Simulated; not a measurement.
Cf29+, 69 electrons, occupied as [Xe] 4f14 5d1.

All-electron calculation, scalar-relativistic Kohn-Sham, r2SCAN, spin-polarised, spherical densities, finite nucleus; open shells are filled with parallel spins first (spin-orbit coupling, left out, can overturn this in heavy ions); meta-GGA in the generalised Kohn-Sham scheme; Fermi nuclear charge, rms radius 5.84 fm (estimated from 0.836 A^(1/3) + 0.57 fm). Program: a radial shooting solver on a logarithmic mesh with Libxc functionals.

Energy parts (eV):
part                       energy
total                  -886255.81
kinetic                1073360.37
electron-nucleus      -2213897.81
Hartree                 267806.70
exchange-correlation    -13525.06

Orbitals (lengths in bohr, moments of r in powers of bohr; r(max) is where P^2 peaks):
orbital  occ.  eigenvalue (eV)       <r^4>  <1/r>      <r^2>    r(max)
1s up       1        -136456.7   1.390e-07  138.0  0.0002180  0.007210
1s down     1        -136456.7   1.390e-07  138.0  0.0002180  0.007210
2s up       1        -26856.70  0.00001840  32.61   0.003225   0.04368
2s down     1        -26856.17  0.00001840  32.61   0.003225   0.04368
2p up       3        -21939.71  0.00001795  26.21   0.002991   0.03806
2p down     3        -21939.25  0.00001795  26.21   0.002991   0.03805
3s up       1        -7530.798   0.0006435  11.96    0.02063    0.1241
3s down     1        -7530.683   0.0006434  11.96    0.02063    0.1241
3p up       3        -6180.673   0.0008076  10.19    0.02271    0.1284
3p down     3        -6180.523   0.0008075  10.19    0.02271    0.1284
3d up       5        -5120.249   0.0006292  9.366    0.01903    0.1054
3d down     5        -5119.901   0.0006292  9.366    0.01903    0.1054
4s up       1        -2569.500     0.01233  5.260    0.09310    0.2748
4s down     1        -2569.101     0.01233  5.259    0.09312    0.2749
4p up       3        -2125.087     0.01744  4.565     0.1099    0.2962
4p down     3        -2124.768     0.01743  4.564     0.1099    0.2963
4d up       5        -1716.712     0.02102  4.131     0.1179    0.2982
4d down     5        -1716.276     0.02100  4.131     0.1178    0.2982
4f up       7        -1301.898     0.02050  3.807     0.1100    0.2550
4f down     7        -1301.393     0.02044  3.808     0.1099    0.2550
5s up       1        -1139.526      0.1660  2.554     0.3497    0.5493
5s down     1        -1137.378      0.1655  2.559     0.3491    0.5488
5p up       3        -982.3432      0.2398  2.260     0.4197    0.6027
5p down     3        -979.7156      0.2390  2.264     0.4188    0.6021
5d up       1        -823.2666      0.3346  2.035     0.4918    0.6488
5d down     0        -820.2122      0.3328  2.039     0.4903    0.6478

The highest occupied level is 5d up at -823.27 eV. Summed over all electrons, <r^2> = 7.663 bohr^2, which gives a Langevin (diamagnetic) susceptibility term of -6.07 x 10^-6 cm^3/mol. The spin density at the nucleus is -55.91 e/bohr^3 (1s -0.72, 2s -18.55, 3s 6.11, 4s 26.24, 5s -69.00).

Cost: the calculation behind this took 0.26 s (wall time) on one thread (processor not recorded).
